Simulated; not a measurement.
## Ligand exchange: C2H3BrO + C2H7NSn → C2H5NO + C2H5BrSn

Species: C2H3BrO (acetyl bromide) `CC(=O)Br`, singlet; C2H7NSn `C[CH2][Sn][NH2]`, singlet; C2H5NO (acetamide) `CC(N)=O`, singlet; C2H5BrSn `C[CH2][Sn][Br]`, singlet. The partners trade Br for NH2: C–Br and Sn–NH2 bonds give way to C–NH2 and Sn–Br.

Shapes, held fixed at every level: PBE0-D4/def2-TZVP. Flexible molecules stand in one conformer, not always the lowest. Programs: an electronic-structure code. The zero-point and thermal change to 298 K, harmonic and unscaled (PBE0-D4/def2-TZVP), is +6.4 kJ/mol.

Task: Estimate ΔH(298 K) of this reaction.

Result: The highest level, CCSD(T)/def2-TZVPP, gives ΔH(298 K) = -130.2 kJ/mol; the levels span -200.4 to -130.2. The column of differences is taken from that level and isn't an error. No measured value is set beside it here. For atoms past krypton def2 sets carry core potentials with scalar relativity. Relativity is left out for Br. Outer-core shells of Br, Sn are correlated, in sets that cover them unevenly. Core time is wall time times threads, on shared x86 and Arm servers, and rough.

```json
{"level": "HF/def2-SVP", "kind": "Hartree–Fock", "ΔH(298 K) (kJ/mol)": "-200.4", "less CCSD(T)/def2-TZVPP": "-70.2", "core time (sum over the molecules)": "–"}
{"level": "PBE-D4/def2-TZVPP", "kind": "GGA", "ΔH(298 K) (kJ/mol)": "-131.0", "less CCSD(T)/def2-TZVPP": "-0.8", "core time (sum over the molecules)": "39 s"}
{"level": "r2SCAN0-D4/def2-TZVPP", "kind": "global hybrid", "ΔH(298 K) (kJ/mol)": "-151.6", "less CCSD(T)/def2-TZVPP": "-21.4", "core time (sum over the molecules)": "80 s"}
{"level": "wB97M-V/def2-TZVPP", "kind": "range-separated hybrid", "ΔH(298 K) (kJ/mol)": "-144.1", "less CCSD(T)/def2-TZVPP": "-13.9", "core time (sum over the molecules)": "2.8 min"}
{"level": "B2PLYP/def2-TZVPP", "kind": "double hybrid", "ΔH(298 K) (kJ/mol)": "-136.7", "less CCSD(T)/def2-TZVPP": "-6.5", "core time (sum over the molecules)": "93 s"}
{"level": "CCSD/def2-TZVPP", "kind": "coupled cluster or CI", "ΔH(298 K) (kJ/mol)": "-138.9", "less CCSD(T)/def2-TZVPP": "-8.7", "core time (sum over the molecules)": "–"}
{"level": "CCSD(T)/def2-TZVPP", "kind": "coupled cluster or CI", "ΔH(298 K) (kJ/mol)": "-130.2", "less CCSD(T)/def2-TZVPP": "0.0", "core time (sum over the molecules)": "43 min"}
```

Run times: 28 timed runs behind this (inputs of 7 to 11 atoms) took 1.4 s to 3 min of wall time each (median 4.7 s), on 4 threads of various Arm Neoverse and Intel Xeon processors. For example: PBE-D4/def2-TZVPP single point (4 runs), 1.4 to 2.5 s each; r2SCAN0-D4/def2-TZVPP single point (4 runs), 2.5 to 4.6 s each; CCSD(T)/def2-SVP single point (4 runs), 1.8 to 6.5 s each; wB97M-V/def2-TZVPP single point (4 runs), 4.7 to 11 s each; CCSD(T)/def2-TZVPP single point (4 runs), 32 s to 3 min each; PBE0-D4/def2-TZVP vibrational analysis (4 runs), 48 s to 2.4 min each. This isn't a like-for-like benchmark. The hosts were shared, so the times are rough. The program was a development build.
